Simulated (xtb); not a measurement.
C4H9LiO (SMILES [Li][O]C(C)(C)C), singlet, geometry from GFN2-xTB (such geometries of metal compounds can be far from the true shape).

Input for xtb:
```
$ xtb coord --gfn 2 --json

# file coord
$coord
      1.8005789183       3.4753955804       3.5924003922  li
      0.8174055517       1.5777190567       1.6308354975  o
     -0.0661893961      -0.1277557661      -0.1320568584  c
      1.9085541652      -2.2175954781      -0.5685669636  c
     -2.5348543028      -1.3416786955       0.8111652036  c
     -0.5818632089       1.2273321992      -2.6530488106  c
      1.2451293752      -3.5811238673      -1.9537533339  h
      2.2832482864      -3.1822348455       1.2077168798  h
      3.6598657881      -1.3713994576      -1.2341261236  h
     -2.1835784992      -2.3017016888       2.5947207319  h
     -3.2607852992      -2.6928854279      -0.5546122243  h
     -3.9390151674       0.1265468327       1.1254184945  h
      1.1563230377       2.0916841980      -3.3295939124  h
     -1.9757311321       2.7090973316      -2.3570531465  h
     -1.2803211401      -0.0877357888      -4.0675579478  h
$end
```

Question: What is the computed partial charges in atom order (GFN2-xTB (xtb))?

Answer: Li1 0.53, O2 -0.62, C3 0.17, C4 -0.12, C5 -0.12, C6 -0.12, H7 0.03, H8 0.03, H9 0.03, H10 0.03, H11 0.03, H12 0.03, H13 0.03, H14 0.03, H15 0.03

Question: What total energy does GFN2-xTB give?

Answer: -17.530135 Ha

Question: Predict the dipole moment from GFN2-xTB.

Answer: 4.45 D
